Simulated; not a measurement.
Reactions of `COB(N)[SiH3]`.

Gas-phase electronic energies from the program, PBE0-D4/def2-TZVP geometries. CCSD(T)/CBS is the MP2 limit (def2-TZVPP, def2-QZVPP) plus CCSD(T) − MP2 in def2-TZVPP, frozen cores. This one scheme is used for every species. Functionals use def2-TZVPP. def2 core potentials past Kr. For As, Br, Sb, Se outer-core shells are correlated without core-valence functions, which leaves a few kJ/mol of doubt a bond. Scalar relativity is left out up to krypton. One conformer a species, not always the lowest.

```csv
reaction,B2PLYP (kJ/mol)
`COB(N)[SiH3]` + `CC[SiH](F)Br` → `COB(N)Br` + `CC[SiH](F)[SiH3]`,12
`COB(N)[SiH3]` + `FC(Cl)Cl` → `[SiH3]C(Cl)Cl` + `COB(N)F`,-224
`COB(N)[SiH3]` + `B[AsH2]` → `COB[SiH3]` + `B[AsH]N`,157
`COB(N)[SiH3]` + `Cl[SiH2][SeH]` → `COB([SiH3])Cl` + `N[SiH2][SeH]`,48
`COB(N)[SiH3]` + CH₄ → `CB(N)[SiH3]` + CH₃OH,121
`COB(N)[SiH3]` + `Br[SiH2]Br` → `[SiH3][SiH2]Br` + `COB(N)Br`,-12
`COB(N)[SiH3]` + HCl → `COB([SiH3])Cl` + NH₃,12
`COB(N)[SiH3]` + `[SbH3]` → `N[B]([SiH3])[SbH2]` + CH₃OH,108
`COB(N)[SiH3]` + NH₃ → `COB(N)N` + SiH₄,-99
`COB(N)[SiH3]` + `[AlH2][BH]Cl` → `CO[B]([AlH2])[SiH3]` + `NBCl`,-20
```

(1) Give the CCSD(T)/CBS values in the same order. (Best estimate.)

Largest T1 diagnostic: 0.015, for `CO[B]([AlH2])[SiH3]`.

## Answers

(1) The calculation gave: 12, -227, 158, 48, 116, -12, 10, 95, -94, -18 kJ/mol.

Wall times of runs on species here (2 to 14 atoms): PBE0-D4/def2-TZVPP single point (27 runs), 0.2 to 6.5 s each; PBE0-D4/def2-TZVP vibrational analysis (21 runs), 1.5 s to 4.4 min each. They ran on 2 to 4 threads of various AMD EPYC, Arm Neoverse and Intel Xeon processors (where recorded). Some hosts were shared, so the times are rough. The program was a development build.
